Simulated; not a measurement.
Values are calculated unless marked as measured or tabulated.
Ionisation of the mendelevium ion Md+, [Rn] 5f13 7s1, to Md2+, [Rn] 5f13, under several functionals. Scalar-relativistic Kohn-Sham, spin-polarised, spherical densities, finite nucleus; open shells are filled with parallel spins first (spin-orbit coupling, left out, can overturn this in heavy ions); a radial shooting solver on a logarithmic mesh with Libxc functionals.

functional	E(Md+) (hartree)	Exc (hartree)	IE (eV)	-e(HOMO) (eV)	<r> HOMO (bohr)	IE error (eV)
MS2 meta-GGA	-35607.6905	-558.4578	12.849	10.024	3.431	+0.449
exchange-only r2SCAN	-35605.9480	-554.2576	12.012	9.564	3.560	-0.388
r2SCAN	-35612.4761	-560.8799	12.652	10.128	3.467	+0.252

NIST Atomic Spectra Database: 12.4 eV (semi-empirical). Closest: r2SCAN. The Delta-SCF values span 0.84 eV, the total energies 6.53 hartree. The highest occupied level is 7s. Open shells are spherical and high-spin; term and fine-structure splittings are not resolved. Spin-orbit splitting is averaged out at the scalar-relativistic level.

Run times: 6 timed runs behind this needed 0.3 to 0.33 s of wall time each (median 0.32 s), on one thread (processor not recorded).
